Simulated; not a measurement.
Harmonic frequencies (cm⁻¹) at PBE0-D4/def2-TZVP from the program: 42, 125, 134, 155, 234, 286, 304, 341, 399, 437, 482, 514, 673, 695, 785, 791, 822, 846, 884, 914, 916, 943, 956, 1569, 1587, 2154, 2200, 2212, 3580, 3598, 3670, 3704, 3915.

Each molecule was computed in one conformer, which needn't be the lowest.

**Question.** Which molecule is it?
A. `C[SiH](F)[SiH2]O`
B. `O[SiH](Cl)/C=C\[Si](O)(O)Cl`
C. `[SiH3]C#C[SiH2]Cl`
D. `N[SiH2][SiH](N)O`

**Answer.** D.

Wall times of runs on species here: PBE0-D4/def2-TZVP vibrational analysis (4 runs), 72 s to 11 min each. They ran on 2 to 4 threads of AMD EPYC 9R45 (where recorded), plus one NVIDIA H100 GPU for one of the runs. Some shared hosts and GPUs; development build.
